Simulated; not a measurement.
Results of a calculation; reference values are marked as such.
The einsteinium ion Es88+, 11 electrons, occupied as [Ne] 3s1 (the NIST ground configuration). Level of theory: scalar-relativistic Kohn-Sham, PBE, spin-polarised, spherical densities, finite nucleus; open shells are filled with parallel spins first (spin-orbit coupling, left out, can overturn this in heavy ions); Fermi nuclear charge, rms radius 5.85 fm (estimated from 0.836 A^(1/3) + 0.57 fm) (a radial shooting solver on a logarithmic mesh with Libxc functionals).

Normalised radial functions P(r) = r R(r), r in bohr:

r,1s down,3s up,3s down
0.0007777,3.1612,0.6616,0.6621
0.0009653,3.6105,0.7510,0.7517
0.001188,4.0846,0.8432,0.8439
0.001475,4.6166,0.9433,0.9441
0.001816,5.1600,1.0406,1.0415
0.002254,5.7435,1.1376,1.1386
0.002797,6.3262,1.2226,1.2236
0.003444,6.8587,1.2828,1.2839
0.004274,7.3434,1.3088,1.3099
0.005263,7.6981,1.2815,1.2826
0.006531,7.8944,1.1782,1.1791
0.008042,7.8625,0.9855,0.9863
0.009981,7.5505,0.6699,0.6704
0.01239,6.9267,0.2284,0.2285
0.01525,6.0431,-0.3031,-0.3036
0.01893,4.8970,-0.9177,-0.9187
0.0233,3.6867,-1.4797,-1.4811
0.02892,2.4730,-1.8882,-1.8898
0.03561,1.4872,-1.9460,-1.9472
0.0442,0.7479,-1.5034,-1.5037
0.05485,0.3078,-0.5032,-0.5019
0.06753,0.1035,0.8371,0.8399
0.08382,0.0247,2.2337,2.2371
0.1032,0.0044,3.1068,3.1092
0.1281,0.0005,3.1734,3.1734
0.1577,0.0000,2.4838,2.4817
0.1957,0.0000,1.4457,1.4430
0.2429,0.0000,0.6037,0.6022
0.2991,0.0000,0.1795,0.1792
0.3712,0.0000,0.0319,0.0320

1s down: eigenvalue -148461 eV, 0 radial nodes, <r> = 0.0122 bohr, 90 % of the charge inside 0.0228 bohr. 3s up: eigenvalue -14637.6 eV, 2 radial nodes at r = 0.0136, 0.0596 bohr, <r> = 0.123 bohr, 90 % of the charge inside 0.180 bohr. 3s down (empty): eigenvalue -14604.0 eV, 2 radial nodes at r = 0.0136, 0.0596 bohr, <r> = 0.123 bohr, 90 % of the charge inside 0.180 bohr.

Run time: the run behind this needed 0.14 s on one thread of Arm Neoverse N1. The host was shared with other jobs, which can slow a run.
